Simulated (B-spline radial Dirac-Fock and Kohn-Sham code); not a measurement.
# Run log: No

ΔSCF core binding energies without Breit or QED terms, calculated with a B-spline atomic structure program. Keys: rel is the Hamiltonian (dirac, or spin-free x2c and nr, where L3 and M5 stand for the whole 2p and 3d shells), method is hf or an exchange,correlation pair (spin-unpolarised, also for the hole states), nuc the nuclear model, radius_factor scales its radius, rmax is the box in bohr, h the logarithmic mesh step, order the B-spline order, points the quadrature points per cell, c_factor scales the speed of light, and damp, ndamp, maxit and tol steer the iteration. The run stops when the commutator error falls below 10·tol·max(1, Z/10), or the numerical noise floor, and the energy has settled to about 1e-8 Ha; the virial ratio is −V/T.

Input (task.json):

```json
{"items": [{"Z": 102, "q": 0, "cfg": [[1, 0, 2], [2, 0, 2], [2, 1, 6], [3, 0, 2], [3, 1, 6], [3, 2, 10], [4, 0, 2], [4, 1, 6], [4, 2, 10], [4, 3, 14], [5, 0, 2], [5, 1, 6], [5, 2, 10], [5, 3, 14], [6, 0, 2], [6, 1, 6], [7, 0, 2]], "A": 259, "rrms": 5.8989, "do": "settings", "holes": ["K", "L3", "M5"],
  "settings": [{"rel": "dirac", "method": "hf", "nuc": "gauss", "radius_factor": 1.0, "rmax": 30.0, "h": 0.3, "order": 8, "points": 10, "c_factor": 1.0, "maxit": 60, "damp": 0.5, "ndamp": 3, "tol": 1e-06}]}]}
```

Command: `python xray2_run.py task.json out`

Ground-state iterations:

```
iter   energy (Ha)        error
   1   -36736.83877779  5.56e+00
   2   -36654.98779917  1.15e+00
   3   -36728.18028031  7.99e-01
   4   -36740.60002400  1.82e-01
   5   -36713.36444613  6.93e-01
   6   -36741.04418459  9.20e-02
   7   -36741.19368749  7.21e-02
   8   -36741.31130059  3.48e-02
   9   -36741.35011628  5.08e-03
  10   -36741.35174369  9.95e-04
  11   -36741.35182383  1.34e-04
  12   -36741.35182601  9.94e-06
  13   -36741.35182603  4.45e-06
```

The ground state converged in 13 iterations, with total energy -36741.35183 Ha, virial ratio 1.76621 and highest orbital energy -5.70 eV. ΔSCF binding energies: K (1s) 150275.1 eV, L3 (2p3/2) 21937.0 eV, M5 (3d5/2) 4757.4 eV.
